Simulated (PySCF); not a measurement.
The PySCF input:
```python
from pyscf import gto, scf, cc

mol = gto.M(
    atom='''
N     0.914066   -0.957253    0.861916
C    -0.034507   -0.356821    0.267873
N    -1.312905   -0.740355    0.396728
S     0.293853    1.030757   -0.746178
H     1.849789   -0.599573    0.739589
H    -1.520321   -1.567693    0.928688
H    -2.032198   -0.300667   -0.147177
''',
    basis='3-21g',
    charge=0,
    spin=1,
    verbose=3,
)

mf = scf.UHF(mol)
mf.kernel()

mycc = cc.CCSD(mf)
mycc.kernel()
et = mycc.ccsd_t()
print('E(CCSD(T)) = %.10f' % (mycc.e_tot + et))
mf.analyze()
```

Q: What does this run give for the SCF-reference <S^2>, MP2 correlation energy, total energy, coupled-cluster correlation energy (without the perturbative part)?

A: 
The SCF-reference <S^2> comes out as 0.937, the MP2 correlation energy is -0.3355 Eh and the total energy is -543.5930 Eh. The coupled-cluster correlation energy (without the perturbative part) comes out as -0.3694 Eh.

These values belong to the state on which the SCF converged, which isn't shown to be the lowest.
